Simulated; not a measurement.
Ionisation ladder of platinum, from Pt to Pt21+. Each ion is in the ground configuration listed by NIST, and IE = E(next ion) - E(this ion). Method: scalar-relativistic Kohn-Sham, SCAN, spin-polarised, spherical densities, finite nucleus; open shells are filled with parallel spins first (spin-orbit coupling, left out, can overturn this in heavy ions); meta-GGA in the generalised Kohn-Sham scheme; Fermi nuclear charge, rms radius 5.427 fm; computed with a radial shooting solver on a logarithmic mesh with Libxc functionals.

| species | configuration | IE, Delta-SCF (eV) | -e(HOMO) (eV) | HOMO | IE, NIST (eV) | kind | error (eV) |
|---|---|---|---|---|---|---|---|
| Pt | [Xe] 4f14 5d9 6s1 | 9.783 | 5.717 | 5d down | 8.959 | exp. | +0.824 |
| Pt+ | [Xe] 4f14 5d9 | 19.418 | 13.998 | 5d down | 18.6 | exp. | +0.858 |
| Pt2+ | [Xe] 4f14 5d8 | 31.099 | 25.069 | 5d down | 29 | theory | +2.099 |
| Pt3+ | [Xe] 4f14 5d7 | 43.806 | 37.314 | 5d down | 43 | theory | +0.806 |
| Pt4+ | [Xe] 4f14 5d6 | 57.207 | 50.452 | 5d down | 56 | theory | +1.207 |
| Pt5+ | [Xe] 4f14 5d5 | 77.575 | 69.959 | 5d up | 75 | theory | +2.575 |
| Pt6+ | [Xe] 4f14 5d4 | 93.277 | 85.356 | 5d up | 91 | theory | +2.277 |
| Pt7+ | [Xe] 4f14 5d3 | 109.54 | 101.36 | 5d up | 109 | theory | +0.5 |
| Pt8+ | [Xe] 4f14 5d2 | 126.30 | 117.89 | 5d up | 126 | theory | +0.3 |
| Pt9+ | [Xe] 4f14 5d1 | 143.42 | 134.88 | 5d up | 145 | semi-emp. | -1.5 |
| Pt10+ | [Xe] 4f14 | 225.21 | 215.30 | 5p | 220 | semi-emp. | +4.8 |
| Pt11+ | [Kr] 4d10 4f14 5s2 5p5 | 246.44 | 235.54 | 5p down | 245 | theory | +1.4 |
| Pt12+ | [Kr] 4d10 4f14 5s2 5p4 | 267.38 | 257.61 | 5p down | 269 | theory | -1.6 |
| Pt13+ | [Kr] 4d10 4f14 5s2 5p3 | 294.77 | 284.34 | 5p up | 293 | theory | +1.8 |
| Pt14+ | [Kr] 4d10 4f14 5s2 5p2 | 317.03 | 305.62 | 5p up | 332 | theory | -15.0 |
| Pt15+ | [Kr] 4d10 4f14 5s2 5p1 | 339.22 | 328.89 | 5p up | 358 | theory | -18.8 |
| Pt16+ | [Kr] 4d10 4f14 5s2 | 418.35 | 398.67 | 4f | 392 | theory | +26.4 |
| Pt17+ | [Kr] 4d10 4f13 5s2 | 458.62 | 436.07 | 5s down | 445 | theory | +13.6 |
| Pt18+ | [Kr] 4d10 4f12 5s2 | 477.65 | 466.53 | 5s down | 479 | theory | -1.4 |
| Pt19+ | [Kr] 4d10 4f12 5s1 | 507.31 | 495.81 | 5s up | 507 | theory | +0.3 |
| Pt20+ | [Kr] 4d10 4f12 | 563.67 | 542.17 | 4f down | 550 | theory | +13.7 |
| Pt21+ | [Kr] 4d10 4f11 | 607.54 | 585.51 | 4f down | 610 | theory | -2.5 |

Reference values: NIST Atomic Spectra Database (exp. = measured, semi-emp. = semi-empirical, theory = theoretical value adopted there). Errors are taken from the NIST values before rounding. The ionisation energy per charge of the ion left behind rises most, in proportion, at Pt10+ ([Xe] 4f14), from 14.342 to 20.474 eV. Against the entries that are not theoretical the mean signed error is +3.7 % and the largest +9.2 %. Open shells are spherical and high-spin; term and fine-structure splittings are not resolved. Spin-orbit splitting is averaged out at the scalar-relativistic level.

Cost: 23 timed runs behind this needed 0.2 to 4.5 s of wall time each (median 0.26 s), on one thread (processor not recorded).
